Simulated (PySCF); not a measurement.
F$_{3}$La (SMILES [F][La]([F])[F]), singlet, geometry from GFN2-xTB (such geometries of metal compounds can be far from the true shape) (core potentials on La), with bond 3-1 at 3.0 times its length.

PySCF was given this input:
```python
from pyscf import gto, scf

mol = gto.Mole()
mol.atom = '''
    La    0.031016   -0.056518   -0.134807
    F    -1.708650   -0.894191    0.331449
    F    -0.215252    5.817301   -1.108132
    F     1.563287   -0.649281    0.981575
'''
mol.basis = 'def2-sv(p)'
mol.ecp = {'La': 'def2-sv(p)'}
mol.charge = 0
mol.spin = 0
mol.verbose = 4
mol.build()

mf = scf.RHF(mol)
mf.kernel()
mo_i, mo_e, stable_i, stable_e = mf.stability(internal=True, external=True, return_status=True, nroots=6, tol=1e-6)
print('internally stable:', stable_i, ' externally stable:', stable_e)
if not stable_e:
    umf = mf.to_uhf() if not hasattr(mf, 'xc') else mf.to_uks()
    umf.scf_summary = {}
    umf.kernel(umf.make_rdm1(mo_e, umf.mo_occ))
```

**Question.** What is the computed nuclear repulsion energy (HF/def2-SV(P) (PySCF))?

**Answer.** 86.5586 Eh

**Question.** Estimate the Mulliken (on the basis functions themselves) charges in atom order of the closed-shell RHF/def2-SV(P) solution, the first SCF run of this input.

**Answer.** La1 2.13, F2 -0.61, F3 -0.91, F4 -0.61

**Question.** Give the total energy of the closed-shell RHF/def2-SV(P) solution. Is it the lowest that this input finds?

**Answer.** -329.1607 Eh. No: with the bond stretched this far, the RHF solution is externally unstable, and the UHF run that follows ends lower, at -329.2454 Eh, in a broken-symmetry state with ⟨S²⟩ = 1.00.

**Question.** What is the HOMO-LUMO gap of the unstable closed-shell RHF/def2-SV(P) solution?

**Answer.** 3.37 eV
